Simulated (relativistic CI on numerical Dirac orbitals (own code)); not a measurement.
Radial parameters of Fl CXIII

Calculated at this level of theory: Dirac-Coulomb-Breit CI, orbitals from a KLI potential per configuration, model QED, unscaled Slater integrals (own radial code, finite nucleus).

Slater integrals F^k, G^k are unscaled and averaged over j, outside the closed core (none); ζ comes from projecting the Hamiltonian with its Breit term on Σ l·s of the shell.

- 1s 2s: G^0(1s,2s) = 1.3889e+06 cm⁻¹; <r>(1s) = 0.009395, <r^2>(1s) = 0.0001295, <r>(2s) = 0.03726, <r^2>(2s) = 0.001716 (bohr units).
- 1s 2p: G^1(1s,2p) = 1.0723e+06, ζ(2p) = 7.2456e+07 cm⁻¹; <r>(1s) = 0.009394, <r^2>(1s) = 0.0001295, <r>(2p) = 0.03679, <r^2>(2p) = 0.001719 (bohr units).
- 1s 3s: G^0(1s,3s) = 345560 cm⁻¹; <r>(1s) = 0.009388, <r^2>(1s) = 0.0001293, <r>(3s) = 0.09193, <r^2>(3s) = 0.009838 (bohr units).

Averages of the first 10 configurations, taken without configuration mixing, which lowers the lowest level and can move excited configurations by several eV; other configurations of the list can lie among them:

```tsv
Configuration	Parity	States	Average energy above the lowest level (eV)
1s2	even	1	3
1s 2s	even	4	162356
1s 2p	odd	12	171229
1s 3s	even	4	196672
1s 3p	odd	12	199308
1s 3d	even	20	201140
1s 4s	even	4	208025
1s 4p	odd	12	209109
1s 4d	even	20	209872
1s 4f	odd	28	210106
```

A run of the calculation behind this took 5.8 s on one thread (processor not recorded).
